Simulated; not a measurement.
Task: All-electron atom: Bh+ in [Rn] 5f14 6d4 7s2. All-electron calculation, Dirac Kohn-Sham, BP86, spin-unpolarised, spherical densities, finite nucleus; open shells fill j = l - 1/2 first; Fermi nuclear charge, rms radius 5.97 fm (estimated from 0.836 A^(1/3) + 0.57 fm). Program: a radial shooting solver on a logarithmic mesh with Libxc functionals.

Spin-orbit splittings of the eigenvalues, e(l+1/2) - e(l-1/2), with zeta = 2 splitting/(2l+1) and mean radii in bohr:

shell  occ.  splitting (eV)  zeta (eV)  <r> j=l-1/2  <r> j=l+1/2
2p        6            8393       5595      0.03454      0.04705
3p        6            2008       1338       0.1074       0.1297
3d       10           362.4      144.9       0.1108       0.1171
4p        6           561.1      374.1       0.2446       0.2859
4d       10           94.88      37.95       0.2780       0.2894
4f       14           27.35      7.813       0.2696       0.2749
5p        6           154.2      102.8       0.5079       0.5919
5d       10               ?          ?       0.6345       0.6613
5f       14           4.083      1.167       0.8217       0.8440
6p        6           27.66      18.44        1.147        1.401
6d        4           1.802     0.7206        1.994        2.143

Estimate the 5d splitting.

Result: 22.34 eV (zeta = 8.936 eV).

Timing: the run behind this took 0.39 s of wall time on one thread (processor not recorded).
